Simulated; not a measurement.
Task: These are the eigenvalues of the occupied orbitals of an atom or ion with whole-number occupations (hartree). All-electron calculation, Dirac Kohn-Sham, LB94 model potential, spin-unpolarised, spherical densities, finite nucleus; Fermi nuclear charge, rms radius of each element as measured or else 0.836 A^(1/3) + 0.57 fm. Program: a radial shooting solver on a logarithmic mesh with Libxc functionals.

orbital  eigenvalue
1s1/2     -3812.628
2s1/2     -767.6604
2p1/2     -743.0923
2p3/2     -635.3577
3s1/2     -251.9485
3p1/2     -240.8103
3p3/2     -215.8191
3d3/2     -197.8560
3d5/2     -192.6052
4s1/2     -114.8073
4p1/2     -109.8977
4p3/2     -101.9407
4d3/2     -94.18649

Which element is it, and in what charge state? The configuration may be excited. Open shells, if any, fill j = l - 1/2 first.

Result: Z = 87, francium, charge +47: Fr47+ in [Kr] 4d4. The list shows which subshells hold electrons but not how many an open one holds; the 1s level, -3812.6 hartree, gives Z - s = 87.3 by -(Z - s)^2/2, which with screening and relativity narrows Z to a few neighbours, and the depths of the outer levels then fix element, charge and occupations together.

The calculation behind this took 0.16 s of wall time on one thread (processor not recorded).
